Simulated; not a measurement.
Reactions of `[SiH3]C=[CH][GaH2]`.

Calculated with an electronic-structure code (gas phase, PBE0-D4/def2-TZVP geometries, no zero-point term in ΔE). CCSD(T)/CBS adds triple-zeta CCSD(T) − MP2 to the extrapolated MP2 energy (def2 sets, frozen cores). This one scheme is used for every species. Double bonds are as drawn, so ΔE can hold a change between cis and trans. Functionals use def2-TZVPP. For Ga outer-core shells are correlated without core-valence functions, which leaves a few kJ/mol of doubt a bond. Scalar relativity is left out up to krypton. One conformer a species, not always the lowest. Close contacts that the SMILES don't draw, and that count in the energies: Ga···Cl 2.76 Å in `ClC[SiH2][GaH2]`.

```tsv
reaction	PBE-D4 (kJ/mol)	ωB97M-V (kJ/mol)	PBE0-D4 (kJ/mol)	MP2/CBS(def2) (kJ/mol)
`[SiH3]/C=[CH]\[GaH2]` + `NB(O)O` → `NB(O)O[SiH3]` + `C=[CH][GaH2]`	-76	-93	-82	-94
`[SiH3]/C=[CH]\[GaH2]` + `O[SiH2]S` → `O[SiH2]S[SiH3]` + `C=[CH][GaH2]`	-61	-65	-64	-69
`[SiH3]/C=[CH]\[GaH2]` + `CNC` → `C[N](C)[GaH2]` + `C=C[SiH3]`	-59	-59	-55	-65
`[SiH3]/C=[CH]\[GaH2]` + `N=CO` → `O/C=[N]/[GaH2]` + `C=C[SiH3]`	-39	-41	-38	-43
`[SiH3]/C=[CH]\[GaH2]` + `S[SiH2]CCl` → `ClC[SiH2][GaH2]` + `[SiH3]/C=C\S`	49	69	58	77
`[SiH3]/C=[CH]\[GaH2]` + `[SiH3][SiH2]CCl` → `[SiH3][SiH2][CH2][GaH2]` + `[SiH3]/C=C/Cl`	-38	-34	-37	-38
```

Question: Give the CCSD(T)/CBS values in the same order. (Estimate.)

Answer: Computed: -93, -64, -63, -40, 73, -33 kJ/mol.

Largest T1 diagnostic: 0.016, for `O/C=[N]/[GaH2]`.

Wall times of runs on species here (6 to 13 atoms): PBE-D4/def2-TZVPP single point (17 runs), 0.9 to 4.4 s each; B97M-V/def2-TZVPP single point (14 runs), 3.3 to 15 s each; PBE0-D4/def2-TZVP relaxation (17 runs), 8 s to 2.4 min each; PBE0-D4/def2-TZVP vibrational analysis (14 runs), 23 s to 3.1 min each. They ran on 2 to 4 threads of various AMD EPYC, Arm Neoverse and Intel Xeon processors (where recorded). Some hosts were shared with other jobs. The program was a development build.
